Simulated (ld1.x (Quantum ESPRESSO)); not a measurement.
# PBE PAW dataset for uranium, fully relativistic all-electron reference.

```
Element                 : U
Generator               : ld1.x (Quantum ESPRESSO) 7.5
Type                    : PAW
Functional              : PBE
Relativity              : fully relativistic
Frozen core             : [Xe] 4f14 5d10
Valence charge          : 14
Reference configuration : 5f3 6s2 6p6 6d2 7s1 7p0
Partial waves           : 6s (bound): rcut 2.00, rcutus 2.25 bohr; 7s (bound): rcut 2.00, rcutus 2.25 bohr; 6p (bound): rcut 2.35, rcutus 3.00 bohr; 7p (bound, empty): rcut 2.35, rcutus 3.00 bohr; 6d (bound): rcut 2.95, rcutus 3.60 bohr; 6d channel at 0.15 Ry: rcut 2.95, rcutus 3.60 bohr; 5f (bound): rcut 1.55, rcutus 1.80 bohr; 5f channel at 2.65 Ry: rcut 1.55, rcutus 1.80 bohr
Local potential         : all-electron potential smoothed inside 1.80 bohr (lloc = -1)
Core correction         : Bessel-smoothed model core inside 0.90 bohr
Augmentation charge     : BESSEL, radius 1.30 bohr
```

Open shells are filled in proportion to 2j + 1 (rel_dist='average').

What the tests gave:

- Configuration tests: test run stopped at test 1 of 7 (negative rho)

The ghost test of this file was not conclusive.

Generation and tests took about 5.1 s on one core of a shared server CPU.
